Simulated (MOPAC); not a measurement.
Conformers of CH6AlNO (SMILES C[NH][AlH][OH]), B3LYP-D3(BJ)/def2-TZVP minima.

A (charge 0, multiplicity 1):
```xyz
10

C     -1.67014    -0.06773    -0.20993
N     -0.34614    -0.45409     0.25477
Al     1.19101     0.35576    -0.05872
O      2.57851    -0.34942     0.63184
H     -1.60130     0.83919    -0.81412
H     -2.35518     0.14618     0.61783
H     -2.13254    -0.83902    -0.83563
H     -0.36867    -1.29133     0.81886
H      1.24056     1.66085    -0.93579
H      3.46389    -0.00039     0.53090
```

B (charge 0, multiplicity 1):
```xyz
10

C     -1.4438    -0.4935     0.1727
N     -0.5576     0.6361    -0.0772
Al     1.2039     0.6444    -0.1846
O      1.9772    -0.8579     0.0304
H     -2.0345    -0.3608     1.0857
H     -0.8530    -1.4018     0.2939
H     -2.1409    -0.6623    -0.6552
H     -1.0653     1.5006    -0.1969
H      1.9888     1.9785    -0.4639
H      2.9252    -0.9833    -0.0048
```

C (charge 0, multiplicity 1):
```xyz
10

C     -1.55313    -0.45329    -0.17099
N     -0.29154     0.25603    -0.34132
Al     1.22984    -0.05535     0.51094
O      2.63436     0.85528     0.21167
H     -1.43783    -1.23619     0.58116
H     -2.35838     0.20680     0.16928
H     -1.88520    -0.93841    -1.09528
H     -0.36431     0.98849    -1.03239
H      1.30596    -1.20047     1.57753
H      2.72022     1.57710    -0.41059
```

Run with MOPAC for AM1 (differences of heats of formation). 

Question: Put the candidates in order of electronic energy, lowest first, for AM1.

Answer: C (0.00 kcal/mol), B (0.51 kcal/mol), A (0.67 kcal/mol)
